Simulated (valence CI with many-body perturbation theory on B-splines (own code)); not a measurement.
Values are calculated unless marked as measured or tabulated.
Lv LXXXIV: input, log and results

Level of theory: valence CI with perturbative core correlation (CI+MBPT): five valence electrons over a frozen Dirac-Fock core [Ar] 3d10, radial functions for each j: 3 s, 3 p, 2 d, 1 f, with the one-electron correlation potential Σ1 (screened to all orders), the two-electron term Σ2, the three-electron term Σ3, Breit, model QED; selected single and double excitations, second order for the rest, scaled by the run's own slope (own B-spline code, finite nucleus).

Command, and the settings that its task file holds:

```sh
python run_cv.py task.json out
```

```
atom Lv  Z=116  mass_number=293  rms_radius_fm=6.1226
core [Ar] 3d10
valence 4s2 4p3
avg = 1
basis = S
breit = 1
cap = 10000
capref = 1200
cscale = 1
de = 0.0
dress = 0
eps = 2e-08
extrap = 1
h = 0.27
hh = 1
l2 = 3
lcore = 6
maxit = 60
n2 = 5
natural = 1
nlev = 21
nno = [0, 0, 0, 0, 0]
nroot = 26
nsp = [3, 3, 2, 1, 0]
pt2 = 1
qed = 1
rpa = 1
s1 = 1
s2 = 1
s3 = 1
screen = 1
tol = 2e-05
whole = 1
```

It took 21 s on 1 thread of Arm Neoverse V1, with other jobs on the host.

Log. The first blocks belong to the next ion, which gives the ionisation energy. Fields: 2J, parity (1 odd), roots, reference size, generating configurations, candidates as configurations/state functions, variational space P, stored matrix elements, Davidson steps; e2 is the range of second-order energies in hartree. The first line gives the box (bohr), its intervals, the orbitals and the steps of their self-consistent field. Window is the range of levels sought, series limit the energy at which the first omitted orbital would enter, core excitation an estimate of the first excitation out of the core, left out the lowest levels not solved, and shifts from estimates the range by which levels moved from their first estimate, all in cm⁻¹.

```
rmax 1.4 intervals 53 orbitals 15 references ['4s2 4p3', '4s2 4p2 4d', '4s 4p4', '4s2 4p2 4f', '4s2 4p 4d2'] scf 3 t 1.1
2J=0 par=0 roots 2 ref 22 generators 5 cand 368/536 P 193/272 nnz 0 it 0
2J=0 par=0 roots 2 ref 22 generators 7 cand 272/418 P 258/371 nnz 0 it 0
   second order: generators 10 cand 314/499 e2 -0.00000 -0.00000
reference levels 428, estimated 88, window 13690442 1/cm; series limit 25825370, core excitation 34155774
2J=3 par=1 roots 5 ref 46 generators 6 cand 354/2952 P 656/3276 nnz 1.3e+06 it 5
2J=3 par=1 roots 5 ref 46 generators 16 cand 737/7405 P 728/3810 nnz 1.6e+06 it 6
   second order: generators 24 cand 838/8418 e2 -0.00003 -0.00001
2J=3 par=0 roots 7 ref 61 generators 7 cand 423/3743 P 615/3348 nnz 1.4e+06 it 3
2J=3 par=0 roots 7 ref 61 generators 19 cand 895/8591 P 751/4276 nnz 2.1e+06 it 5
   second order: generators 34 cand 1031/10373 e2 -0.00002 -0.00001
2J=5 par=0 roots 7 ref 63 generators 7 cand 445/4394 P 597/3571 nnz 1.7e+06 it 4
2J=5 par=0 roots 7 ref 63 generators 19 cand 940/10726 P 738/4613 nnz 2.5e+06 it 5
   second order: generators 33 cand 1052/13042 e2 -0.00002 -0.00001
2J=5 par=1 roots 5 ref 44 generators 6 cand 471/3896 P 615/3537 nnz 1.5e+06 it 4
2J=5 par=1 roots 5 ref 44 generators 15 cand 746/8874 P 715/4234 nnz 2.1e+06 it 5
   second order: generators 26 cand 950/11811 e2 -0.00001 -0.00001
2J=7 par=1 roots 3 ref 33 generators 7 cand 498/4747 P 561/3500 nnz 1.7e+06 it 4
2J=7 par=1 roots 3 ref 33 generators 10 cand 539/5727 P 634/4016 nnz 2.1e+06 it 4
   second order: generators 22 cand 1065/13374 e2 -0.00003 -0.00002
2J=1 par=1 roots 4 ref 29 generators 5 cand 191/894 P 724/2651 nnz 7.9e+05 it 4
2J=1 par=1 roots 4 ref 29 generators 13 cand 550/3515 P 803/3014 nnz 9.5e+05 it 5
   second order: generators 23 cand 838/5048 e2 -0.00001 -0.00000
2J=1 par=0 roots 5 ref 40 generators 7 cand 360/1846 P 662/2315 nnz 0 it 4
2J=1 par=0 roots 5 ref 40 generators 15 cand 722/4261 P 793/2885 nnz 8.8e+05 it 7
   second order: generators 30 cand 948/5546 e2 -0.00001 -0.00001
2J=7 par=0 roots 4 ref 46 generators 7 cand 582/5640 P 539/3559 nnz 1.8e+06 it 5
2J=7 par=0 roots 4 ref 46 generators 14 cand 829/9394 P 703/4922 nnz 3e+06 it 5
   second order: generators 27 cand 1032/13822 e2 -0.00002 -0.00001
2J=9 par=0 roots 2 ref 29 generators 6 cand 536/4512 P 473/2692 nnz 1.1e+06 it 5
2J=9 par=0 roots 2 ref 29 generators 9 cand 597/5981 P 618/3733 nnz 1.8e+06 it 4
   second order: generators 20 cand 808/8892 e2 -0.00002 -0.00001
left out: unestimated 16829648, estimated 15313375, shifts from estimates -13 to 2
operators 1.4
```

The Davidson iterations converged. The settings are bad on purpose, so the numbers may not be properties of the ion.

No measured spectrum was set against this ion. As an estimate, large intervals hold to a few tenths of a per cent, small ones and those within an open d or f shell to about a per cent. The start configuration was taken from a lighter ion of the sequence.

```
Valence energy                            : -1562.219 hartree
Ionisation energy                         : 7242.6 eV
Reference configurations for the orbitals : 4s2 4p3, 4s2 4p2 4d, 4s 4p4, 4s2 4p2 4f, 4s2 4p 4d2
Radial orbitals                           : 15
Box radius                                : 1.364 bohr
Largest variational space                 : 4922
Lowest levels                             : (4s^2 4p1/2^2 4p3/2) J=3/2 0.00, (4s^2 4p1/2^2 4d3/2) J=3/2 23.18, (4s^2 4p1/2^2 4d5/2) J=5/2 39.12, (4s^2 4p1/2^2 4f5/2) J=5/2 63.61, (4s^2 4p1/2^2 4f7/2) J=7/2 68.79, (4s^2 4p1/2 4p3/2^2) J=3/2 85.67, (4s^2 4p1/2 4p3/2^2) J=5/2 86.32, (4s^2 4p1/2 4p3/2^2) J=1/2 87.30, (4s 4p1/2^2 4p3/2^2) J=5/2 102.03, (4s 4p1/2^2 4p3/2^2) J=1/2 104.14, (4s 4p1/2^2 4p3/2^2) J=3/2 104.23, (4s^2 4p1/2 4p3/2 4d3/2) J=5/2 [a] 108.63, (4s^2 4p1/2 4p3/2 4d3/2) J=3/2 [a] 108.79, (4s^2 4p1/2 4p3/2 4d3/2) J=1/2 [a] 108.80 Ry
```

Levels are named by their leading jj configuration (3d3/2^4 stands for four electrons in 3d with j = 3/2), which in mixed levels can hold well under half, so a name can repeat and another be missing. Letters in brackets count levels of one name in rising energy.
